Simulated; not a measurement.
Mn(dme)(tfac)2 (C₁₄H₁₈F₆MnO₆), 45 atoms. Hardware: 2 threads of AMD EPYC 7R13 on a shared host and a share (18 GiB) of an NVIDIA H100 80GB HBM3.

Single mean-field runs in def2-SVP, def2-TZVP are fitted with def2-universal-jkfit.

Task: How many basis functions does each of these runs have, and roughly what does it cost? PBE with 10 % exact exchange/def2-SVP, charge 0 quartet, energy, from earlier orbitals; r2SCAN-D4/def2-TZVP, charge 1 quintet at the geometry of the charge 0 sextet, energy, from earlier orbitals; PBE-D4/def2-SVP, charge 0 sextet, energy, from earlier orbitals; PBE with 10 % exact exchange/def2-SVP, charge 0 doublet, energy, from earlier orbitals; PBE-D4/def2-TZVP, charge 1 septet at the geometry of the charge 0 sextet, energy, from earlier orbitals; PBE0-D4/def2-TZVP, charge 1 quintet at the geometry of the charge 0 sextet, energy; PBE with 50 % exact exchange/def2-SVP, charge 0 quartet, energy, from earlier orbitals; r2SCAN-D4/def2-TZVP, charge 0 quartet, energy, from earlier orbitals; PBE with 5 % exact exchange/def2-SVP, charge 0 doublet, energy, from earlier orbitals; PBE with 10 % exact exchange/def2-SVP, charge 0 sextet, energy, from earlier orbitals; PBE with 15 % exact exchange/def2-SVP, charge 0 quartet, energy, from earlier orbitals; LDA (SPW92)/def2-TZVP, charge 1 quintet at the geometry of the charge 0 sextet, energy, from earlier orbitals.

Result: Other jobs shared the machine, so times can vary by a factor of up to 3. A dash marks memory too small to be measured apart from the calling script's.

| run | functions | fitting or Cholesky vectors | wall time | peak host memory (GiB) |
| --- | --- | --- | --- | --- |
| PBE-D4/def2-SVP, charge 0 sextet, energy, from earlier orbitals | 485 | 2562 | 6.5 s | – |
| PBE with 10 % exact exchange/def2-SVP, charge 0 sextet, energy, from earlier orbitals | 485 | 2562 | 6.5 s | – |
| PBE with 10 % exact exchange/def2-SVP, charge 0 doublet, energy, from earlier orbitals | 485 | 2562 | 8 s | – |
| PBE with 5 % exact exchange/def2-SVP, charge 0 doublet, energy, from earlier orbitals | 485 | 2562 | 8.5 s | – |
| LDA (SPW92)/def2-TZVP, charge 1 quintet at the geometry of the charge 0 sextet, energy, from earlier orbitals | 959 | 2562 | 9 s | – |
| r2SCAN-D4/def2-TZVP, charge 1 quintet at the geometry of the charge 0 sextet, energy, from earlier orbitals | 959 | 2562 | 14 s | 1.6 |
| PBE with 15 % exact exchange/def2-SVP, charge 0 quartet, energy, from earlier orbitals | 485 | 2562 | 16 s | – |
| PBE-D4/def2-TZVP, charge 1 septet at the geometry of the charge 0 sextet, energy, from earlier orbitals | 959 | 2562 | 16 s | 1.6 |
| r2SCAN-D4/def2-TZVP, charge 0 quartet, energy, from earlier orbitals | 959 | 2562 | 17 s | 1.6 |
| PBE with 10 % exact exchange/def2-SVP, charge 0 quartet, energy, from earlier orbitals | 485 | 2562 | 17 s | – |
| PBE0-D4/def2-TZVP, charge 1 quintet at the geometry of the charge 0 sextet, energy | 959 | 2562 | 17 s | 1.8 |
| PBE with 50 % exact exchange/def2-SVP, charge 0 quartet, energy, from earlier orbitals | 485 | 2562 | 27 s | – |
